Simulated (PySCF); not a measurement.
C3H12OSi3.
SMILES: `CC(=O)[SiH2]C([SiH3])[SiH3]`

Computed with PySCF at PBE0/def2-SVPD, non-relativistic, on one gas-phase PBE0-D3(BJ)/def2-SVP geometry that isn't relaxed in the solvent. The solvent is an IEF-PCM continuum (Bondi radii, 1.10 Å for H, scaled by 1.2), and excitations are vertical TDDFT with non-equilibrium linear response and a frozen core. Only the electrostatic response of the medium enters.

Gas-phase singlets (H = HOMO, L = LUMO):

| state | E (eV) | λ (nm) | f | leading configuration |
| --- | --- | --- | --- | --- |
| S1 | 3.558 | 349 | 0.001 | H→L 98% |
| S2 | 6.083 | 204 | 0.005 | H→L+1 91% |
| S3 | 6.171 | 201 | 0.006 | H-1→L 86% |
| S4 | 6.202 | 200 | 0.003 | H-2→L 88% |
| S5 | 6.308 | 197 | 0.002 | H→L+2 86% |

Task: Give the list for acetonitrile (ε = 35.69), n² = 1.81.

Result: 
```tsv
state	E (eV)	λ (nm)	f	leading configuration	change by rank (eV)
S1	3.629	342	0.001	H→L 98%	+0.071
S2	6.163	201	0.006	H→L+1 92%	+0.080
S3	6.197	200	0.013	H-1→L 97%	+0.026
S4	6.234	199	0.006	H-2→L 95%	+0.032
S5	6.504	191	0.001	H→L+2 90%	+0.196
```

Task: The ground-state energy changes by -0.178 eV from gas to acetonitrile. By how much does the total energy of gas-phase S1 change?

Result: E(S1) = E(S0) + excitation energy, so it changes by -0.178 + 0.071 = -0.107 eV: it is lowered less than the ground state, which is what a blue shift means. This is the vertical state, with the slow part of the continuum still set for S0.

Task: How do the frontier levels move from gas to acetonitrile?

Result: 
```
orbital  gas (eV)  solvent (eV)  change (eV)
 LUMO+2      0.27          0.51        +0.24
 LUMO+1      0.06          0.20        +0.14
   LUMO     -1.42         -1.30        +0.12
   HOMO     -7.09         -7.03        +0.06
 HOMO-1     -8.64         -8.55        +0.09
 HOMO-2     -8.71         -8.64        +0.07
 HOMO-3     -9.20         -9.18        +0.02
```

The HOMO–LUMO gap goes from 5.67 to 5.73 eV. Rows go by rank; for HOMO-3, LUMO+1 and LUMO+2 the atom shares or the degeneracy differ between the runs, so the row needn't follow one orbital.

Shape of the structure used: `[CH3:1][C:2](=[O:3])[SiH2:4][CH:5]([SiH3:6])[SiH3:7]`: C1–C2–Si4–C5 -163°, C2–Si4–C5–Si6 -50°.

Of two timed runs behind this (TDDFT PBE0/def2-SVPD; inputs of 19 atoms), the shorter needed 56 s of wall time and the longer 3 min, on one thread of Arm Neoverse V2. The hosts were shared with other jobs, which can slow a run.
